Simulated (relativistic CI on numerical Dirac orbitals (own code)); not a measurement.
**Sensitivity of the levels of Lr³⁺ to α and to the nuclear radius**

These numbers are calculated, not measured: Dirac-Coulomb-Breit CI, separate exchange-only KLI orbitals for each configuration, valence Slater integrals scaled by 0.85, P86 correlation energy added to each configuration, derivatives by finite differences, QED left out (own radial code, finite nucleus).

CI space (outside the closed core [Xe] 4f14 5d10 6s2): 5f¹⁴6p⁶, 5f¹³6p⁶7s, 5f¹³6p⁶6d, 5f¹⁴6p⁵6d, 5f¹³6p⁶7p, 5f¹³6p⁶7d, 5f¹³6p⁶6f. Double excitations out of closed p, d and f shells are left out; levels of such configurations are missing from the list, as are those of other unlisted configurations, and high levels can miss mixing partners.

With x = (α/α₀)² − 1 an excitation energy changes as ω = ω₀ + qx; K = 2q/ω₀ is the relative enhancement. Terms are leading LS components, so labels can repeat. The field-shift factor is F = δν/δ⟨r²⟩ for the transition from the lowest level.

Lowest level 5f¹⁴6p⁶ ¹S0.

| Level | ω₀ (cm⁻¹) | q (cm⁻¹) | K | F (GHz/fm²) |
| --- | --- | --- | --- | --- |
| 5f¹³6p⁶6d ³P°2 | 90173.3 | -86770 | -1.92 | 120 |
| 5f¹³6p⁶6d ³H°5 | 95009.6 | -86890 | -1.83 | 120 |
| 5f¹³6p⁶6d ³D°3 | 97388.4 | -105100 | -2.16 | 214 |
| 5f¹³6p⁶7s ³F°4 | 97814.9 | -137500 | -2.81 | 389 |
| 5f¹³6p⁶7s ¹F°3 | 100127.4 | -137900 | -2.75 | 393 |
| 5f¹³6p⁶6d ³G°4 | 100691.6 | -105500 | -2.09 | 217 |
| 5f¹³6p⁶6d ³H°6 | 100724.4 | -83410 | -1.66 | 132 |
| 5f¹³6p⁶6d ¹D°2 | 102558.9 | -83900 | -1.64 | 132 |
| 5f¹³6p⁶6d ³P°1 | 103025.2 | -79120 | -1.54 | 131 |
| 5f¹³6p⁶6d ³F°4 | 106296.4 | -86490 | -1.63 | 148 |
| 5f¹³6p⁶6d ¹F°3 | 106823.4 | -86020 | -1.61 | 145 |
| 5f¹³6p⁶6d ³G°5 | 107282.3 | -83420 | -1.56 | 133 |
| 5f¹³6p⁶6d ³H°4 | 115202.3 | -71360 | -1.24 | 129 |

Correlation outside the listed configurations is missing or only estimated: errors of thousands of cm⁻¹ between configurations and terms are usual at this charge. Rates and lifetimes follow the computed energies and can be off by large factors. The fine structure of a lone outer electron comes out too small, for d and f at times inverted, and misplaced configurations move strength between like terms.
